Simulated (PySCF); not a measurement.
Species: C7H8OS.
Structure used (PBE0-D3(BJ)/def2-SVP), in Å, numbered top down from 1:
```
atom  x, y, z in Å
C1     2.662    0.174    0.575
C2     2.995    0.639   -0.671
S3     1.602    0.859   -1.648
C4     0.543    0.327   -0.394
C5    -0.930    0.271   -0.605
C6    -1.833    0.902    0.477
O7    -2.454   -0.344    0.768
C8    -1.664   -1.025   -0.197
C9     1.260   -0.005    0.733
H10    3.397   -0.034    1.353
H11    3.985    0.864   -1.064
H12   -1.180    0.605   -1.622
H13   -2.551    1.657    0.111
H14   -1.286    1.318    1.341
H15   -2.273   -1.492   -0.991
H16   -1.011   -1.796    0.250
H17    0.791   -0.367    1.650
```

All values: PBE0/def2-SVPD (PySCF, non-relativistic), on one gas-phase PBE0-D3(BJ)/def2-SVP geometry that isn't relaxed in the solvent. The solvent is an IEF-PCM continuum (cavity from Bondi-type radii × 1.2). The model holds no explicit solvent molecules, cavitation or dispersion.

Gas phase at PBE0/def2-SVPD: HOMO -6.76 eV, LUMO -0.60 eV, dipole 1.37 D.

Task: What does the continuum do to the energy, the frontier levels and the dipole at PBE0/def2-SVPD in benzene and acetonitrile?

Result: 
```json
{"solvent": "benzene", "ε": "2.271", "E(solvent) − E(gas) (kcal/mol)": "-2.40", "polarisation term (kcal/mol)": "-2.55", "distortion of the solute (kcal/mol)": "0.15", "HOMO (eV)": "-6.71", "LUMO (eV)": "-0.56", "dipole (D)": "1.51"}
{"solvent": "acetonitrile", "ε": "35.69", "E(solvent) − E(gas) (kcal/mol)": "-5.40", "polarisation term (kcal/mol)": "-6.15", "distortion of the solute (kcal/mol)": "0.75", "HOMO (eV)": "-6.69", "LUMO (eV)": "-0.55", "dipole (D)": "1.68"}
```

The polarisation term is half the interaction of the solute with the surface charges that it induces; the rest is the cost of distorting the solute's density. The sum is the electrostatic part of solvation alone. From benzene to acetonitrile the lowering changes by a factor 2.25, Onsager's factor (ε − 1)/(2ε + 1) by 2.09 and ε itself by 15.7.

Task: Which radius a makes the point-dipole formula ΔE = −[(ε − 1)/(2ε + 1)]·μ²/a³ give the value in acetonitrile, with the gas-phase dipole?

Result: μ = 0.540 au and |ΔE| = 0.00861 Eh give a = 1.34 Å; the farthest nucleus lies 4.07 Å from the centroid of the nuclei, so such a sphere wouldn't even hold the nuclei. The formula assumes a rigid point dipole at the centre of a sphere.

Task: Give the dipole vector in the frame of the coordinates (D, pointing from negative to positive charge), gas and acetonitrile.

Result: Gas (1.16, 0.33, -0.66), solvent (1.38, 0.42, -0.85). Its length changes by +22 % and its direction by 2°.

Task: How does the static polarisability (PBE0/def2-SVPD, frozen core, with the continuum's full static response) change?

Result: 
```csv
medium,isotropic (au),principal values (au),⟨r²⟩ of the electrons (bohr²)
gas,99.6,"76.8, 99.6, 122.6",1476.2
benzene,115.2,"88.0, 117.7, 139.9",1476.1
acetonitrile,139.2,"108.6, 147.5, 161.4",1476.1
```

The isotropic value in acetonitrile is 1.40 times the gas-phase one; no cavity-field correction is applied. ⟨r²⟩ is taken about the centre of nuclear charge.

Time and hardware: 3 timed runs behind this (TDDFT PBE0/def2-SVPD; inputs of 17 atoms) took 1.9 to 2.8 min of wall time each, on one thread (processor not recorded).
